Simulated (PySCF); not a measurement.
H3Si2, doublet, geometry from GFN2-xTB of the parent state (the spin is typed, not shown lowest).

Here is a job for PySCF.
```python
from pyscf import gto, scf, dft

mol = gto.Mole()
mol.atom = '''
    Si    1.367721   -0.024714   -0.023930
    Si   -1.053010    0.019027    0.018424
    H    -1.448226    1.410637   -0.236249
    H    -1.453802   -0.439042    1.355275
    H    -1.503929   -0.891982   -1.041937
'''
mol.basis = 'def2-svp'
mol.charge = 0
mol.spin = 1
mol.verbose = 3
mol.build()

mf = dft.UKS(mol)
mf.xc = 'm062x'
mf.kernel()
```

Predict the nuclear repulsion energy from PySCF with M062X/def2-SVP.

65.6300 Eh

Estimate the total energy that M062X/def2-SVP returns for this input.

-580.4520 Eh

Estimate the HOMO energy that M062X/def2-SVP returns for this input.

-6.17 eV

These values belong to the state on which the SCF converged, which isn't shown to be the lowest.

Roughly what does it cost on one core?

about 13 core-seconds (a rough figure).
